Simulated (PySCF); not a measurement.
Two-component Hartree-Fock for Cm(94+) (curium, charge +94)

Start: 1s2. Calculated with PySCF 2.14 in an even-tempered Gaussian basis (14 s from 410 bohr⁻², ratio 2.4; 12 p from 530 bohr⁻², ratio 2.4; 3 d from 1600 bohr⁻², ratio 2.6; 3 f from 2500 bohr⁻², ratio 2.6): generalised Hartree-Fock with the X2C-1e Hamiltonian and a Gaussian nucleus; one run each with spin-orbit coupling (SO) switched off, then screened by Boettger's factors.

```
spinor shell  electrons  ε, spin-free (eV)  ε, screened SO (eV)  weight of nominal j (screened SO)  rms radius, screened SO (bohr)
       1s1/2          2          -143780.8            -143780.8                              1.000                          0.0142
```

| quantity | spin-free | screened SO |
| --- | --- | --- |
| E (hartree) | -10651.08810 | -10651.08810 |
| M_J | 0 | 0 |
| ⟨J²⟩ | 0.000 | 0.000 |
| ⟨L²⟩ | 0.000 | 0.000 |
| ⟨S²⟩ | 0.000 | 0.000 |

Breit and QED terms are absent; they matter most for the inner s and p1/2 levels.

Densities and radii are taken from the X2C orbitals without a picture-change correction, which distorts them close to the nucleus.

Without spin-orbit coupling the j labels of p, d and f shells carry no meaning; the spin-free column gives the mean over the occupied spinors of each nl shell.
